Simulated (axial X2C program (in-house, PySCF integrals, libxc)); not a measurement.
**Ω levels of SPaS⁻ from open-shell CI on f(δφ)1 s1 f(π)0**

Calculated with an axial X2C code built on PySCF integrals: two-component X2C with atomic mean-field Coulomb and Gaunt terms, basis S dyall-v3z, Pa dyall-v3z (cores contracted in-house). Orbitals come from Hartree–Fock averaged over the configuration Pa f(δφ)1 s1 f(π)0; CI then distributes these electrons over the f(δφ), s, f(π) shells of Pa.

S–Pa–S held linear, both bonds 2.515 Å (near the minimum of the configuration average).

Active spinors (ω > 0):

```json
{"shell": "f(δφ)", "ω": "5/2", "ε (eV)": "7.63", "character": "100% Pa f"}
{"shell": "f(δφ)", "ω": "3/2", "ε (eV)": "7.64", "character": "99% Pa f"}
{"shell": "f(δφ)", "ω": "7/2", "ε (eV)": "8.12", "character": "100% Pa f"}
{"shell": "f(δφ)", "ω": "5/2", "ε (eV)": "8.15", "character": "100% Pa f"}
{"shell": "s", "ω": "1/2", "ε (eV)": "0.66", "character": "61% Pa s, 34% Pa d"}
{"shell": "f(π)", "ω": "1/2", "ε (eV)": "8.80", "character": "71% Pa f, 18% Pa p, 6% S p"}
{"shell": "f(π)", "ω": "3/2", "ε (eV)": "8.92", "character": "71% Pa f, 19% Pa p"}
```

Lowest levels of this model:

```csv
Ω,energy (cm⁻¹),g∥,configuration
2,0,2.12,100% f(δφ)1 s1
3,557,6.16,100% f(δφ)1 s1
1,2821,0.21,100% f(δφ)1 s1
2,2959,4.21,100% f(δφ)1 s1
4,4698,10.00,100% f(δφ)1 s1
3,5576,6.08,100% f(δφ)1 s1
3,7057,7.77,100% f(δφ)1 s1
2,7390,3.88,100% f(δφ)1 s1
```

g∥ is the magnitude of 2⟨Lz + ge Sz⟩ for the +Ω component.

(1) From Ω and g∥ of the lowest level, whose 2⟨Lz + ge Sz⟩ is positive, find ⟨Sz⟩ and ⟨Lz⟩ (ge = 2.0023).

Occupations of the active spinors in the lowest level by ω, shell by shell in order of energy: -7/2: 0.00; -5/2: 0.00 0.00; -3/2: 0.00 0.00; -1/2: 1.00 0.00; 1/2: 0.00 0.00; 3/2: 0.00 0.00; 5/2: 0.97 0.03; 7/2: 0.00. The leading determinant has weight 0.97 among 10.

This point took 9.2 s on 1 thread of Arm Neoverse N1, with other jobs on the host.

There is no dynamic correlation: spin–orbit spacings and, for f shells, spacings inside one term are the most reliable numbers, splittings between terms come out too wide, and energies between configurations are not reliable, so the lowest level need not be the ground state of the molecule. At most 6 roots were kept for each Ω > 0 (twice that for Ω = 0) within 3.5 eV of the lowest, so higher up levels can be missing between those listed; levels with Ω > 0 are doubly degenerate and listed once, Ω = 0 levels singly. States that fill the shells left empty in the average are placed too high. For an anion, levels above electron detachment are held by the basis set. The molecule was held linear; bending was not examined.

Results:

(1) Ω = ⟨Lz⟩ + ⟨Sz⟩ = 2 and ⟨Lz⟩ + ge⟨Sz⟩ = 1.060, so ⟨Sz⟩ = -0.94 and ⟨Lz⟩ = 2.94.
